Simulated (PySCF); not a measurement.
Effect of structural changes

Method: PySCF, TDA CAM-B3LYP/aug-cc-pVDZ excited states, vertical, gas phase. Geometry: PBE0-D3(BJ)/def2-SVP.

Each molecule in one low-energy conformer.

(1) How does the vertical S1–T1 gap change along this series?
- Oc1ccc(C(F)(F)F)cc1 (H on C replaced by OH)
- FC(F)(F)c1ccc(S)cc1 (H on C replaced by SH)
- Cc1ccc(C(F)(F)F)cc1 (H on C replaced by CH3)

## Answers

(1) 
```tsv
molecule	S1 (eV)	S1 from	f(S1)	T1 (eV)	T1 from	S1 − T1 (eV)	S0–T1 spin-orbit coupling (cm⁻¹)	S1–T1 spin-orbit coupling (cm⁻¹)
Oc1ccc(C(F)(F)F)cc1	5.25	HOMO→LUMO+1	0.017	3.96	HOMO→LUMO+2	1.29	1.40	1.29
FC(F)(F)c1ccc(S)cc1	5.03	HOMO→LUMO+2	0.004	3.72	HOMO→LUMO	1.31	1.41	1.35
Cc1ccc(C(F)(F)F)cc1	5.39	HOMO→LUMO+2 / HOMO−1→LUMO	0.000	4.00	HOMO→LUMO	1.40	1.30	1.31
```
The vertical S1–T1 gap is lowest for Oc1ccc(C(F)(F)F)cc1 and highest for Cc1ccc(C(F)(F)F)cc1.

Time and hardware: 3 timed runs behind this (inputs of 16 to 18 atoms) took 1.8 to 2.4 min of wall time each, on one thread of Arm Neoverse V1. The hosts were shared with other jobs.
